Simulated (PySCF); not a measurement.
**How a change of structure moves an absorption spectrum**

Method used: PySCF, TDDFT PBE0/def2-SVPD, vertical, gas phase, core orbitals frozen in the response, def2 core potentials past Kr. Geometries: PBE0-D3(BJ)/def2-SVP; one conformer of each isolated species. Triplets are in the Tamm–Dancoff approximation. Atoms past krypton carry core potentials; spin–orbit coupling is left out.

Parent: HfCpCl3 (`[Cl][Hf+]1234([Cl])([Cl])<-[cH]5[cH]->1[cH]->2[cH-]->3[cH]->45`), with lowest singlet excitation energy 4.86 eV, LUMO energy -1.86 eV, HOMO energy -8.08 eV, mean static polarisability 128.7 au. Its spectrum: 255 nm (f 0.000); 252 nm (f 0.012); 245 nm (f 0.021); 244 nm (f 0.021); 231 nm (f 0.024).

Shifts from the parent:

```
                     change                                                       SMILES  Δ S1 (eV)  Δ LUMO (eV)  Δ HOMO (eV)  Δ α (au)
ligand (all three): Cl to F  [F][Hf+]1234([F])([F])<-[cH]5[cH]->1[cH]->2[cH-]->3[cH]->45      +0.94        +1.03        +0.06     -45.1
ligand (all three): Cl to H  [H][Hf+]1234([H])([H])<-[cH]5[cH]->1[cH]->2[cH-]->3[cH]->45      -0.53        +0.31        +0.43     -32.5
```

Question: Predict the same shifts for this change: ligand (all three): Cl to I (`[I][Hf+]1234([I])([I])<-[cH]5[cH]->1[cH]->2[cH-]->3[cH]->45`).

Answer: Δ lowest singlet excitation energy -1.12 eV, Δ LUMO energy -0.47 eV, Δ HOMO energy +0.81 eV, Δ mean static polarisability +71.3 au. Spectrum: 3.74 eV (f 0.000); 3.82 eV (f 0.005); 3.83 eV (f 0.005); 3.85 eV (f 0.003); 4.03 eV (f 0.018). S1 falls most with ligand (all three): Cl to I (-1.12 eV), and it rises most with ligand (all three): Cl to F (+0.94 eV). S1 is simply the lowest singlet of each species and needn't be the same kind of state throughout.

Lowest levels of each derivative:
- `[F][Hf+]1234([F])([F])<-[cH]5[cH]->1[cH]->2[cH-]->3[cH]->45`: 5.80 eV (f 0.000); 5.84 eV (f 0.006); 6.14 eV (f 0.009)
- `[I][Hf+]1234([I])([I])<-[cH]5[cH]->1[cH]->2[cH-]->3[cH]->45`: 3.74 eV (f 0.000); 3.82 eV (f 0.005); 3.83 eV (f 0.005)
- `[H][Hf+]1234([H])([H])<-[cH]5[cH]->1[cH]->2[cH-]->3[cH]->45`: 4.33 eV (f 0.000); 4.47 eV (f 0.002); 4.48 eV (f 0.003)

Run times: 4 timed runs behind this (TDDFT PBE0/def2-SVPD; inputs of 14 atoms) needed 2.9 to 15 min of wall time each, on one thread of Arm Neoverse V1 or Intel Xeon at 2.5 GHz. The hosts were shared with other jobs, which can slow a run.
